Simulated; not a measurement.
Reactions of CH4BrNOSi, SMILES `N=C[SiH](O)Br`.

Calculated with an electronic-structure code (gas phase, PBE0-D4/def2-TZVP geometries, no zero-point term in ΔE). CCSD(T)/CBS adds triple-zeta CCSD(T) − MP2 to the extrapolated MP2 energy (def2 sets, frozen cores). This one scheme is used for every species, atoms too. For atomizations the MP2-based limit and the directly extrapolated one differ by several kJ/mol either way, and by 10 to 25 for some Ge, Se and Sn compounds, so smaller differences from it don't rank the levels. DFT in def2-TZVPP. Open shells (•) are unrestricted, without spin–orbit coupling. Spin–orbit coupling would lower the free atoms: a little for C, O, Si; clearly for Br. Bonds to Br, Ge are less sure, by a few kJ/mol each and by 10 to 20 or more in all where they break to atoms, as the def2 sets lack core-valence functions. Scalar relativity is left out up to krypton. One conformer a species, not always the lowest.

| reaction | CCSD(T)/CBS(def2) (kJ/mol) |
| --- | --- |
| `N=C[SiH](O)Br` → `C=N[SiH](O)Br` | ? |
| `N=C[SiH](O)Br` + `[AlH2][O]C=S` → `O[SiH](Br)[O][AlH2]` + `N=CC=S` | -173 |
| `N=C[SiH](O)Br` + CH₃NH₂ → `CN[SiH](O)Br` + `C=N` | -78 |
| `N=C[SiH](O)Br` + H₂ → `N=C[SiH2]O` + HBr | 81 |
| `N=C[SiH](O)Br` + `BB` → `BB[SiH](O)C=N` + HBr | ? |
| `N=C[SiH](O)Br` + `F[CH2][GeH3]` → `N=C[SiH2]O` + `F[CH]([GeH3])Br` | ? |
| `N=C[SiH](O)Br` + `[OH][AlH2]` → `O[SiH](Br)[O][AlH2]` + `C=N` | -146 |
| `N=C[SiH](O)Br` → Br• + C• + 4 H• + N• + O• + Si• | 3322 |
| `N=C[SiH](O)Br` → `C=N` + `O[Si]Br` | 126 |
| `N=C[SiH](O)Br` → `N=CO` + `[SiH]Br` | 291 |

Question: Fill in the missing values. (An estimate is asked.)

Answer: Computed: `N=C[SiH](O)Br` → `C=N[SiH](O)Br`: -57.4 kJ/mol; `N=C[SiH](O)Br` + `BB` → `BB[SiH](O)C=N` + HBr: +102.6 kJ/mol; `N=C[SiH](O)Br` + `F[CH2][GeH3]` → `N=C[SiH2]O` + `F[CH]([GeH3])Br`: +148.6 kJ/mol.

Largest T1 diagnostic: 0.018, for `[AlH2][O]C=S`.

Wall times of runs on species here (2 to 13 atoms): PBE0-D4/def2-TZVPP single point (19 runs), 0.05 to 9.6 s each; PBE0-D4/def2-TZVP vibrational analysis (14 runs), 0.15 s to 2.8 min each. They ran on 2 to 4 threads of various AMD EPYC, Arm Neoverse and Intel Xeon processors (where recorded). Some hosts were shared with other jobs. The program was a development build.
